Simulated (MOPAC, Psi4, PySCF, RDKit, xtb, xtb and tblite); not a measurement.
Two geometries of SMILES CO/C=C\CC (C5H10O), relaxed at GFN2-xTB with one dihedral held; other torsions can differ between them too.

Structure A

```
16

C     -2.6233     0.2591    -0.0503
C     -1.4690    -0.5001    -0.7085
C     -0.4178    -0.8719     0.2952
C      0.8189    -0.4215     0.4743
O      1.5823     0.4769    -0.2052
C      0.9730     1.5493    -0.8871
H     -3.4016     0.4747    -0.7789
H     -2.2743     1.2002     0.3706
H     -3.0560    -0.3320     0.7538
H     -1.8629    -1.4261    -1.1381
H     -1.0606     0.0902    -1.5257
H     -0.7495    -1.6086     1.0148
H      1.4297    -0.8631     1.2541
H      1.7176     2.3462    -0.9215
H      0.0858     1.9065    -0.3599
H      0.7069     1.2768    -1.9134
```

Structure B

```
16

C      2.7632     0.1044    -0.0182
C      1.3805    -0.1029    -0.6289
C      0.4189    -0.6525     0.3816
C     -0.8931    -0.4641     0.4245
O     -1.6697     0.2743    -0.4357
C     -1.6668    -0.1120    -1.7931
H      3.4473     0.5150    -0.7574
H      2.7069     0.7948     0.8203
H      3.1691    -0.8396     0.3393
H      1.4661    -0.7947    -1.4749
H      1.0073     0.8510    -1.0077
H      0.8569    -1.2616     1.1592
H     -1.4765    -0.8682     1.2461
H     -2.4379     0.4891    -2.2732
H     -0.7085     0.0732    -2.2849
H     -1.9179    -1.1732    -1.8984
```

Which is lower in energy at the level wB97X-D/def2-TZVP // GFN2-xTB (Psi4 1.11), and by how much?

A is lower, by 0.65 kcal/mol (dihedral C3–C4–O5–C6: 30° in A, 60° in B).

E(B) − E(A) in kcal/mol at the other levels, on the same two geometries: GFN2-xTB (xtb and tblite) 1.45; MMFF94 // GFN2-xTB (RDKit) 1.85; PBE0/def2-TZVP // GFN2-xTB (Psi4) 0.53; PBE0-D3(BJ)/def2-TZVP // GFN2-xTB (Psi4) 0.72; PBE/def2-TZVP // GFN2-xTB (Psi4) 0.82; PBE-D3(BJ)/def2-TZVP // GFN2-xTB (Psi4) 1.01; UFF // GFN2-xTB (RDKit) -4.74; PM6, restricted, heats of formation // GFN2-xTB (MOPAC) 1.21; PM7, restricted, heats of formation // GFN2-xTB (MOPAC) 0.58; GFN1-xTB // GFN2-xTB (xtb) 1.55; restricted B3LYP/6-31G*, spherical d, density fitting // GFN2-xTB (PySCF) 0.56; restricted LDA (SVWN5)/6-31G*, spherical d, density fitting // GFN2-xTB (PySCF) 1.57; restricted MP2 (frozen core)/6-31G*, spherical d // GFN2-xTB (PySCF) 0.14; restricted Hartree-Fock/6-31G*, spherical d, density fitting // GFN2-xTB (PySCF) -0.37.
